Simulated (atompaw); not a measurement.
## Building the PAW (atompaw) potential for neodymium (Nd) (PBEsol, scalar-relativistic).

atompaw 4.2.0.5 input, output lines left out:

```
Nd 60
GGA-PBESOL scalarrelativistic loggrid 2001 logderivrange -2 5 176
6 6 5 4 0 0
6 0 1
6 1 1
5 2 0
4 3 4
0 0 0
c
c
c
c
c
v
c
c
c
c
v
c
c
v
v
3
3.00 2.85 2.05 2.95
y
0.2
n
y
0.75
n
y
0.55
n
y
1.15
n
custom polynom vanderbiltortho sinc
4 0 troulliermartins
3.00
3.00
3.00
3.00
2.40
2.40
1.80
1.80
```

All-electron outer shells of the reference configuration (PBEsol, scalar-relativistic, ld1.x):

```
shell  level (eV)  outermost node (bohr)  outermost maximum (bohr)
   5s      -41.73                   0.72                      1.32
   5p      -23.32                   0.77                      1.50
   6s       -4.17                   1.77                      3.74
   4f       -2.97                      –                      0.67
   5d       -2.84                   0.88                      2.18
   6p       -1.78                   2.12                      4.98
```

Calculated quality:

```json
{
 "Cutoffs needed": "50 Ry and 70 Ry (the cutoffs (Ry, on a coarse ladder) from which the occupation-weighted sum of valence levels, in a spherical-Bessel basis at the reference potential, stays within 10 and 1 mRy of its value at 400 Ry)",
 "Ghost test": "ghost states, extra bound levels that the all-electron valence spectrum of the same l lacks: s at -45.5 eV, p at -23.7 eV; a true bound ghost makes a file unfit for plane-wave use (spherical-Bessel basis up to 400 Ry, 20 bohr box)",
 "Lowest eigenvalue of the overlap operator": "0.46 (s channel)",
 "Overlap eigenvalues printed by atompaw (projector basis)": "0.00573, 5.71, 8.42, 43, 257, 380, 1.66e+03, 2.21e+03",
 "Share of each valence orbital outside the PAW sphere": "6s 83 %, 6p 95 %, 5d 45 %, 4f 3 %"
}
```

Generation and tests took about 16 s on one core of a shared server CPU.
